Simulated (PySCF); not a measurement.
Compound: Ga(OCMe2)Et3, C9H21GaO.
Cartesian coordinates in Å at the PBE0-D3(BJ)/def2-SVP level; atoms count from 1:
```xyz
32
C9H21GaO angstrom
Ga    -0.250    0.199   -0.854
O     -0.151    0.090    1.317
C      0.384   -0.716    2.064
C      0.279   -0.538    3.545
C      1.167   -1.878    1.540
H     -0.311   -1.370    3.963
H      1.277   -0.594    4.008
H     -0.206    0.415    3.783
H      2.173   -1.509    1.276
H      0.711   -2.260    0.616
H      1.278   -2.678    2.283
C      1.709    0.428   -1.206
C      1.990    0.994   -2.598
H      2.241   -0.531   -1.082
H      2.118    1.111   -0.440
H      3.066    1.151   -2.791
H      1.619    0.327   -3.395
H      1.494    1.968   -2.747
C     -1.374    1.842   -0.914
C     -0.705    3.066   -0.295
H     -2.337    1.637   -0.415
H     -1.632    2.042   -1.971
H     -1.335    3.973   -0.339
H     -0.461    2.895    0.766
H      0.244    3.310   -0.800
C     -1.137   -1.555   -1.255
C     -2.284   -1.936   -0.324
H     -0.395   -2.373   -1.310
H     -1.521   -1.458   -2.287
H     -2.804   -2.860   -0.634
H     -1.943   -2.099    0.713
H     -3.047   -1.141   -0.275
```

Computed at PBE0/pcSseg-1 (pcSseg-2 on Ga) (PySCF, non-relativistic), with Q(69Ga) = 0.171 b, Q(17O) = −0.0256 b: Ga1, 69Ga (I = 3/2): χzz = 131.7 MHz, η = 0.041; O2, 17O (I = 5/2): χzz = 10.63 MHz, η = 0.177.

Q: Where would the pure quadrupole (NQR) lines of 69Ga at Ga1 fall for the rigid, isolated species?

A: From ν = (|χ|/2)√(1 + η²/3): ν = 65.88 MHz (gallium bonded to 3 C and O).

Q: Where would the pure quadrupole (NQR) lines of 17O at O2 fall for the rigid, isolated species?

A: From the eigenvalues of H = χ/[4I(2I − 1)] × [3Iz² − I(I + 1) + η(Ix² − Iy²)], steps between neighbouring levels, labelled as for η = 0: ±1/2↔±3/2 1.649 MHz, ±3/2↔±5/2 3.170 MHz (oxygen bonded to C and Ga).

In a crystal, neighbours and librations shift these lines. The calculation is non-relativistic, for gallium too. The basis is small and wasn't made for field gradients, so the couplings can be 20 % off.

One conformer stands for the species.

The PBE0/pcSseg-1 Ga:pcSseg-2 NMR shielding run behind this (32 atoms in its input) took 71 s (wall time) on 2 threads of AMD EPYC 9R45, with a peak memory of 2.7 GiB. The host was shared with other jobs.
